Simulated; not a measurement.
## A relaxation, step by step

CH₁₀FNSi, singlet, PBE0-D4/def2-TZVP. Settings:

```yaml
hamiltonian: {xc: pbe0, dispersion: d4}
relax: {f_tol: 0.005, max_steps: 200}
```

Start, a step off a saddle point along its unstable mode:

Si1  (-1.352, -0.051, -0.102)
C2  (-0.035, 0.101, 1.332)
H3  (-1.079, -0.776, -1.418)
H4  (-1.841, -1.328, 0.605)
H5  (-2.656, 0.679, 0.021)
H6  (1.059, 0.678, -1.460)
F7  (-0.617, 1.399, -0.865)
H8  (0.957, -0.154, -0.157)
N9  (1.482, -0.117, -0.946)
H10  (0.794, 0.832, 1.386)
H11  (0.278, -0.839, 1.809)
H12  (-0.803, 0.536, 1.990)
H13  (1.347, -0.980, -1.474)
H14  (2.464, 0.022, -0.720)
(Å)

```tsv
step	energy less the last (meV)	largest force component (eV/Å)
1	1780.7	4.587
6	722.1	1.174
11 (rejected trial)	66.8	0.380
16	32.4	0.013
21	25.0	0.075
26	21.0	0.133
31	18.1	0.017
36	14.5	0.169
41 (rejected trial)	14.1	0.389
46 (rejected trial)	13.4	0.187
51	6.4	0.038
56	4.6	0.062
61	2.4	0.038
66	0.8	0.009
71	0.1	0.029
76	0.0	0.001
```

Step 56, positions (Å) and forces (eV/Å):

| atom | x | y | z | Fx | Fy | Fz |
| --- | --- | --- | --- | --- | --- | --- |
| Si1 | -1.532 | -0.646 | 0.348 | 0.008 | -0.004 | -0.017 |
| C2 | -0.970 | 0.308 | 1.846 | -0.010 | 0.006 | 0.015 |
| H3 | -0.441 | -1.537 | -0.155 | -0.012 | 0.009 | 0.006 |
| H4 | -2.694 | -1.528 | 0.648 | 0.006 | 0.007 | -0.003 |
| H5 | -1.913 | 0.256 | -0.774 | 0.006 | -0.014 | 0.018 |
| H6 | 1.515 | 1.117 | -0.721 | -0.005 | 0.017 | 0.016 |
| F7 | 1.308 | 1.821 | -0.087 | 0.006 | -0.015 | -0.012 |
| H8 | 2.691 | -0.548 | -1.561 | -0.058 | 0.016 | -0.014 |
| N9 | 1.790 | -0.112 | -1.726 | 0.021 | -0.009 | -0.042 |
| H10 | -0.136 | 0.958 | 1.572 | -0.006 | -0.005 | 0.003 |
| H11 | -0.650 | -0.368 | 2.643 | -0.007 | 0.011 | -0.016 |
| H12 | -1.784 | 0.928 | 2.232 | 0.015 | -0.009 | -0.006 |
| H13 | 1.070 | -0.808 | -1.562 | 0.033 | 0.014 | -0.009 |
| H14 | 1.748 | 0.160 | -2.702 | 0.001 | -0.023 | 0.062 |

Last step (76):

```tsv
atom	x (Å)	y (Å)	z (Å)
Si1	-1.3673	-0.6945	0.3762
C2	-1.0890	0.4000	1.8564
H3	-0.2316	-1.6453	0.1841
H4	-2.6026	-1.5158	0.5082
H5	-1.4865	0.0982	-0.8802
H6	1.6460	0.9423	-0.5711
F7	1.5912	1.5177	0.2068
H8	2.5996	-0.3630	-2.0885
N9	1.6666	-0.0662	-1.8300
H10	-0.1779	0.9831	1.7060
H11	-0.9847	-0.1958	2.7659
H12	-1.9282	1.0859	1.9914
H13	1.1332	-0.8907	-1.5780
H14	1.2311	0.3440	-2.6471
```

Hardware: 8 CPU threads of an Intel Xeon Platinum 8375C, shared host. Wall time about 110 s.
